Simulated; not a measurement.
An input meant for AlEt2(iBu) (C₈H₁₉Al) (charge 0, singlet).

```yaml
crystal:
  periodic: [false, false, false]
  atoms:
    - {symbol: Al, position_ang: [0.045415, 0.156555, 0.510433]}
    - {symbol: C, position_ang: [2.018319, -0.035908, 0.633911]}
    - {symbol: C, position_ang: [2.816154, 1.153985, 1.189881]}
    - {symbol: H, position_ang: [2.362169, -0.271918, -0.402975]}
    - {symbol: H, position_ang: [2.249254, -0.967519, 1.200529]}
    - {symbol: H, position_ang: [3.915993, 0.999705, 1.138018]}
    - {symbol: H, position_ang: [2.597475, 2.093751, 0.639614]}
    - {symbol: H, position_ang: [2.572820, 1.351772, 2.255153]}
    - {symbol: C, position_ang: [-0.761339, 1.963586, 0.699137]}
    - {symbol: C, position_ang: [-0.681814, 2.561083, 2.118735]}
    - {symbol: H, position_ang: [-1.819790, 1.935377, 0.356786]}
    - {symbol: H, position_ang: [-0.239468, 2.644345, -0.013766]}
    - {symbol: H, position_ang: [-1.117345, 3.582552, 2.177665]}
    - {symbol: H, position_ang: [-1.228350, 1.943175, 2.863454]}
    - {symbol: H, position_ang: [0.366046, 2.641841, 2.477739]}
    - {symbol: C, position_ang: [-1.113547, -1.440885, 0.214425]}
    - {symbol: C, position_ang: [-1.239477, -1.878989, -1.264149]}
    - {symbol: C, position_ang: [0.072359, -2.470443, -1.795757]}
    - {symbol: C, position_ang: [-1.711977, -0.717119, -2.148726]}
    - {symbol: H, position_ang: [-2.124973, -1.194273, 0.611268]}
    - {symbol: H, position_ang: [-0.746905, -2.296789, 0.825412]}
    - {symbol: H, position_ang: [-2.011841, -2.681149, -1.335012]}
    - {symbol: H, position_ang: [0.887657, -1.713222, -1.791875]}
    - {symbol: H, position_ang: [-0.035758, -2.832712, -2.839123]}
    - {symbol: H, position_ang: [0.415160, -3.322462, -1.173741]}
    - {symbol: H, position_ang: [-0.959492, 0.107394, -2.162864]}
    - {symbol: H, position_ang: [-2.663893, -0.281811, -1.781405]}
    - {symbol: H, position_ang: [-1.862863, -1.029912, -3.202745]}
basis:
  gaussian: {orbitals: STO-3G}
total_charge: 2
hamiltonian: {xc: {name: wB97X-V}}
scf: {omitted_lower_state_checks: [starts]}
output: {forces: true}
```

```sh
$ dft run in.yaml --threads 2 --pin off --events-out ev --progress --plain --max-ram 32768MiB --backend cuda --devices 0, --max-vram 18GiB
```

Shortened log:

```
Functional definition: wB97X-V
  name "wB97X-V"
  cite "Mardirossian & Head-Gordon, Phys. Chem. Chem. Phys. 16, 9904 (2014) doi:10.1039/C3CP54374A"
  cite "Becke, J. Chem. Phys. 107, 8554 (1997) doi:10.1063/1.475007"
  cite "Vydrov & Van Voorhis, J. Chem. Phys. 133, 244103 (2010) doi:10.1063/1.3521275"
  parameter omega = 0.3/bohr
  parameter cx = 0.167
  parameter cx1 = 0.603
  parameter cx2 = 1.194
  parameter css0 = 0.556
  parameter css1 = -0.257
  parameter cos0 = 1.219
  parameter cos1 = -1.850
  parameter b = 6.0
  parameter c = 0.01
  exchange = spin_sum(e_x_unif_sr(omega)*poly(b97_u_x, 1 - cx, cx1, cx2)) + cx*exact_x_sr(omega) + exact_x_lr(omega)
  correlation = spin_sum(e_c_pw_same_spin*poly(b97_u_same, css0, css1))
      + integral(e_c_pw_opposite_spin*poly(b97_u_opposite, cos0, cos1)) + vv10(b, c)
these checks for a lower state are left out or cut short: starts
the host takes the grids with the factors
933 factors; integrals over basis functions are off by at most 7.1e-5 eV
392 factors; integrals over basis functions are off by at most 2.0e-6 eV
mean field evaluation 1: about -14996.4678 eV, gradient 2.9e1 eV
mean field evaluation 2: about -14981.4271 eV, gradient 6.2e1 eV
mean field evaluation 4: about -14999.3730 eV, gradient 8.0e0 eV
mean field evaluation 8: about -14999.7312 eV, gradient 8.4e-1 eV
mean field evaluation 16: about -14999.5526 eV, gradient 1.0e-1 eV
mean field -14999.90410848 eV, -551.2363086864 hartree, gradient 4.9e-5 eV, S^2 0.000000; 0 other end points of the search recorded, 0 dependent functions left out
the calculation of the forces begins
reference -14999.90410654 eV, -551.2363086150 hartree; 39, 39 occupied and 29, 29 virtual orbitals, 933 factors
Total energy: -14999.90410654 eV, -551.2363086150 hartree
Atom 0 at     0.045415     0.156555     0.510433 Å, force     2.086948    -3.269660    -0.357691 eV/Å
Atom 1 at     2.018319    -0.035908     0.633911 Å, force     0.597018     0.967770    -0.181971 eV/Å
Atom 2 at     2.816154     1.153985     1.189881 Å, force    -0.459771     0.497453     0.320459 eV/Å
Atom 3 at     2.362169    -0.271918    -0.402975 Å, force    -0.594506     0.527937    -0.267898 eV/Å
Atom 4 at     2.249254    -0.967519     1.200529 Å, force    -0.799072     0.148258     0.629012 eV/Å
Atom 5 at     3.915993     0.999705     1.138018 Å, force    -0.059673    -0.124807    -0.055240 eV/Å
Atom 6 at     2.597475     2.093751     0.639614 Å, force     0.238837    -0.353086    -0.199731 eV/Å
Atom 7 at     2.572820     1.351772     2.255153 Å, force     0.187760    -0.364044    -0.131770 eV/Å
Atom 8 at    -0.761339     1.963586     0.699137 Å, force    -1.942829     4.300495     0.756520 eV/Å
Atom 9 at    -0.681814     2.561083     2.118735 Å, force     1.246737    -2.645143     0.801096 eV/Å
Atom 10 at    -1.819790     1.935377     0.356786 Å, force    -0.120160    -1.116217    -0.034334 eV/Å
Atom 11 at    -0.239468     2.644345    -0.013766 Å, force     0.891813    -0.794328    -0.329226 eV/Å
Atom 12 at    -1.117345     3.582552     2.177665 Å, force    -0.295437     0.380508    -0.741020 eV/Å
Atom 13 at    -1.228350     1.943175     2.863454 Å, force    -0.165393     0.298748    -0.211410 eV/Å
Atom 14 at     0.366046     2.641841     2.477739 Å, force    -0.125389     0.305317    -0.181722 eV/Å
Atom 15 at    -1.113547    -1.440885     0.214425 Å, force    -2.861808    -0.417270    -0.030322 eV/Å
Atom 16 at    -1.239477    -1.878989    -1.264149 Å, force     1.876959     1.323698     0.265072 eV/Å
Atom 17 at     0.072359    -2.470443    -1.795757 Å, force     1.119061    -0.689333    -0.299742 eV/Å
Atom 18 at    -1.711977    -0.717119    -2.148726 Å, force    -0.997745     1.209982    -0.988731 eV/Å
Atom 19 at    -2.124973    -1.194273     0.611268 Å, force     0.279286    -0.056189    -0.164347 eV/Å
Atom 20 at    -0.746905    -2.296789     0.825412 Å, force     0.875873     0.561979     0.476246 eV/Å
Atom 21 at    -2.011841    -2.681149    -1.335012 Å, force    -0.607470    -0.188616     0.504190 eV/Å
Atom 22 at     0.887657    -1.713222    -1.791875 Å, force    -0.338411    -0.233435    -0.131508 eV/Å
Atom 23 at    -0.035758    -2.832712    -2.839123 Å, force    -0.074417     0.190004     0.392246 eV/Å
Atom 24 at     0.415160    -3.322462    -1.173741 Å, force    -0.189591     0.240523    -0.206089 eV/Å
Atom 25 at    -0.959492     0.107394    -2.162864 Å, force    -0.063350    -0.437826     0.067953 eV/Å
Atom 26 at    -2.663893    -0.281811    -1.781405 Å, force     0.224369    -0.267446    -0.135030 eV/Å
Atom 27 at    -1.862863    -1.029912    -3.202745 Å, force     0.070361     0.004728     0.434992 eV/Å
Dipole moment:    -0.211503     0.712444     0.721539 e Å
Checks for a lower state left out: starts
```

In this input the charge is far from what the species holds (2 typed, 0 meant). Self-consistency was reached. The result belongs to that input, not to the species as meant.

The run behind this (28 atoms in its input) needed 18 s on one NVIDIA H100 GPU, with 2 threads of AMD EPYC 7R13. The machine and GPU were shared with other jobs. The program was a development build.
